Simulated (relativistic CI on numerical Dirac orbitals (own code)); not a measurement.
## Rg3+: what numerical and physical settings do to a radial Dirac CI calculation

Reference input:

```
atom Rg  Z=111  charge=3  electrons=108
nucleus A=282  rms_radius_fm=6.0522
hamiltonian dirac-coulomb  breit=on  qed=on  c_scale=1
orbitals kli  potential=per-configuration
slater_scale 1
correlation none
mixing on
grid step=0.0125 r_max=80.9
scf mixing=0.4 start=green max_iterations=150 tolerance=2e-08 node_fill=0.05
configurations
  [Rn] 5f14 6d6 7s2
  [Rn] 5f14 6d7 7s
end
```

Computed lowest total energy -46036.67832 Ha, first excitation 10859.6 cm⁻¹, 26 SCF steps. Runs with settings changed; * marks those that are bad on purpose:

```csv
Changed,Outcome,Lowest level,ΔE (Ha),First excitation (cm⁻¹),SCF steps,Message
Breit term off,converged,6d7.7s 5F_5,-76.9,10667.3,26,
"Slater scale 0.5, iteration limit 30, end of the grid at 40.45 bohr",converged,6d7.7s 5F_5,0.0511,6138.8,26,
"SCF tolerance 1e-06, start potential thomas-fermi",converged,6d7.7s 5F_5,1.2e-06,10859.6,23,
nuclear radius 5.447 fm,converged,6d7.7s 5F_5,-16.5,10789.2,27,
SCF tolerance 0.01 *,converged,6d7.7s 5F_5,0.00144,10838.6,14,
end of the grid at 6.47 bohr *,not converged,,,,13,orbital 6p3/2 not found
```

With so few configurations and no correlation the model can put configurations in the wrong order.
